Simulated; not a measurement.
Results of a calculation; reference values are marked as such.
Species: Ts. Configuration: [Rn] 5f14 6d10 7s2 7p5 (a chosen configuration; the ground configuration is not known). Level of theory: Dirac Kohn-Sham, LDA (Slater exchange, Perdew-Wang correlation), spin-unpolarised, spherical densities, point nucleus; open shells are shared between the two j in proportion to 2j + 1 (a radial shooting solver on a logarithmic mesh with Libxc functionals).

Normalised radial functions P(r) = r R(r) (large component), r in bohr:

```
   r/bohr * 5f7/2, o 7s1/2 (the largest magnitude, 1.41, reaches the edge; | marks zero, & curves that meet)
0.0005044                             *o
0.0006946                             *o
0.0009565                             * o
 0.001317                             * o
 0.001814                             * o
 0.002498                             * o
  0.00344                             * o
 0.004738                             *o
 0.006577                             *o
 0.009057                             &
  0.01247                            o*
  0.01718                           o *
  0.02365                           o *
  0.03257                            o|*
  0.04486                             |o*
  0.06178                             |  o*
  0.08508                             |  o    *
   0.1172                            o|            *
   0.1613                        o    |               *
   0.2222                            o|          *
    0.306                         *   |     o
   0.4214        *                    |  o
   0.5803  *                   o      |
   0.7991         *            o      |
    1.109                    *        |      o
    1.528                          *  |               o
    2.104                             *             o
    2.897                             *      o
     3.99                             * o
    5.495                             &
    7.567                             &
    10.42                             &
```

5f7/2: eigenvalue -132.92 eV, 1 radial node at r = 0.283 bohr, <r> = 0.635 bohr, 90 % of the charge inside 0.946 bohr. 7s1/2: eigenvalue -24.780 eV, 6 radial nodes at r = 0.00880, 0.0403, 0.106, 0.229, 0.460, 0.958 bohr, <r> = 1.87 bohr, 90 % of the charge inside 2.67 bohr.

Timing: the run behind this took 0.33 s of wall time on one thread of Arm Neoverse N1. The host was shared with other jobs, which can slow a run.
